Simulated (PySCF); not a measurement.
C$_{2}$H$_{6}$Mg, triplet, at a GFN2-xTB geometry (such geometries of metal compounds can be far from the true shape) (a higher spin typed on purpose: for a closed-shell molecule this is an excited state); PySCF with M062X/6-31G*, TDA.

Starting point, a job that works:

The PySCF input:
```python
from pyscf import gto, scf, dft, tdscf

mol = gto.Mole()
mol.atom = '''
    Mg    0.001680   -0.017201   -0.001091
    C     1.772397    0.275322   -1.458076
    H     2.446642   -0.561795   -1.311620
    H     2.234066    1.221102   -1.194400
    H     1.354390    0.291447   -2.459075
    C    -1.774269   -0.256156    1.459292
    H    -2.276271   -1.182485    1.200973
    H    -2.412755    0.608335    1.310449
    H    -1.355000   -0.285195    2.459472
'''
mol.basis = '6-31g*'
mol.charge = 0
mol.spin = 2
mol.verbose = 3
mol.build()

mf = dft.UKS(mol)
mf.xc = 'm062x'
mf.kernel()
td = mf.TDA()
td.nstates = 5
td.kernel()
td.analyze()
```

It converges to -279.64966 Eh.

Edit:
```diff
 '''
-mol.basis = '6-31g*'
+mol.basis = 'sto-3g'
 mol.charge = 0
```

Task: What happens when this is run?

Result: A minimal basis was used for excited states. The run ends without an error and gives excitation energies of 2.43, 4.06, 4.07, 6.84, 6.84 eV, where the correct input gives 1.24, 1.24, 1.64, 3.62, 4.39 eV.

Edit:
```diff
 mf.xc = 'm062x'
+mf.max_cycle = 2
 mf.kernel()
```

Task: What happens when this is run?

Result: The response ran on an unconverged SCF. The run doesn't converge: `WARN: Ground state SCF is not converged`.

Edit:
```diff
 td.nstates = 5
+td.analyze()
 td.kernel()
-td.analyze()
```

Task: Predict the outcome of the edited job.

Result: td.analyze() was called ahead of td.kernel(). The run stops with an error: `TypeError: unsupported operand type(s) for *: 'NoneType' and 'float'`.
